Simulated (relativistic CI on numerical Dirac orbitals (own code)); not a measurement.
Line list: Forbidden lines, Cf LXXXVII

These numbers are calculated, not measured: Dirac-Coulomb-Breit CI, orbitals from a KLI potential per configuration, a model potential for QED, unscaled Slater integrals (own radial code, finite nucleus).

Configuration list (outside the closed core [Ne]): 3s2, 3s.3p, 3p2, 3s.3d, 3d2, 3p.3d, 3p.4s, 3s.4s, 3d.4s, 3s.4p, 3s.4d, 3s.4f, 3s.5s, 3s.5p, 4s2, 3s.5d, 3s.5f, 3s.5g, 3s.6s, 3s.6p, 3s.6d. Levels of other configurations are missing.

```
λ vac (nm)            Lower             Upper  Type   A (s⁻¹)        gf  Branching (%)
   0.61358  3s.3p 3P°_0 [2]  3p.3d 3F°_2 [11]    E2  2.51e+09  7.08e-05            2.6
   0.62103  3s.3p 3P°_1 [3]  3p.3d 3F°_2 [11]    E2  3.51e+09  1.02e-04            3.6
   0.84025  3s.3p 3P°_0 [2]   3s.3p 3P°_2 [5]    E2  6.68e+08  3.54e-05            4.4
   0.85427  3s.3p 3P°_1 [3]   3s.3p 3P°_2 [5]    E2  9.66e+08  5.28e-05            6.4
   0.85427  3s.3p 3P°_1 [3]   3s.3p 3P°_2 [5]    M1  1.34e+10  7.35e-04           88.9
```

Terms are leading LS components. Brackets give the number of a level in order of energy, since labels repeat. The list gives strong lines, with weight on those to low levels. Levels whose partners in the same complex of configurations lie outside the list can be far off, and so can their lines. Rates are taken at the computed energies, electric ones in the length gauge.

At this charge energies of transitions that change n are usually good to better than 1 %, and those within a shell (Δn = 0) to a few per cent.

Task: From the table, what is the radiative lifetime of 3s.3p 3P°_2?

Result: The listed rates from this level add up to about 1.51e+10 s⁻¹, 100 % of its decay; with all channels τ = 6.61e-11 s.

LS names give the leading component of a level, which can be under half, so a name can repeat, a term be missing and a line seem to break the LS rules.

Cost: the calculation behind this took 1.1 s on one thread (processor not recorded).
